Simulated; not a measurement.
Input (B3LYP/def2-TZVPD):

Input:
```yaml
crystal:
  periodic: [false, false, false]
  atoms:
    - {symbol: F, position_ang: [-0.00000000, -0.00000000, -1.14968044]}
    - {symbol: H, position_ang: [0.00000000, 0.00000000, 0.00000000]}
    - {symbol: F, position_ang: [0.00000000, 0.00000000, 1.14968044]}
basis:
  gaussian:
    orbitals: def2-TZVPD
hamiltonian:
  xc: {name: B3LYP}
total_charge: -1
magnetization: {spin_polarized: true, initial_magnetization: 2}
```

Output:

```
Functional definition: B3LYP
integrals: 0.01 GiB planned
445 factors; their error is unknown
mean field: 0.22 GiB planned
mean field evaluation 1: about -5440.4418 eV, gradient 4.5e1 eV
mean field evaluation 2: about -5434.2656 eV, gradient 6.3e1 eV
mean field evaluation 4: about -5446.9865 eV, gradient 2.4e0 eV
mean field evaluation 8: about -5446.9976 eV, gradient 3.0e-2 eV
mean field evaluation 16: about -5446.9976 eV, gradient 6.3e-5 eV
mean field evaluation 32: about -5446.3243 eV, gradient 1.9e-5 eV
mean field evaluation 64: about -5446.3221 eV, gradient 9.9e-2 eV
mean field evaluation 96: about -5446.6694 eV, gradient 9.6e-1 eV
mean field evaluation 128: about -5446.1358 eV, gradient 4.7e-1 eV
mean field evaluation 160: about -5446.6520 eV, gradient 2.2e0 eV
integrals: 0.06 GiB planned
a density is far from that of the atoms, so the factors are made again for it
641 factors; integrals over basis functions are off by at most 1.6e-3 eV
mean field: 0.27 GiB planned
mean field -5446.99735316 eV, -200.1734606213 hartree, gradient 2.4e-6 eV, S^2 2.011888; 0 other end points of the search recorded, 0 dependent functions left out
reference -5446.99754402 eV, -200.1734676353 hartree; 11, 9 occupied and 78, 80 virtual orbitals, 641 factors
Total energy: -5446.99754402 eV, -200.1734676353 hartree
```

This state (charge -1, triplet) is run at the relaxed geometry of the species with charge -1 and multiplicity 1, and is a spin state other than that species' own.
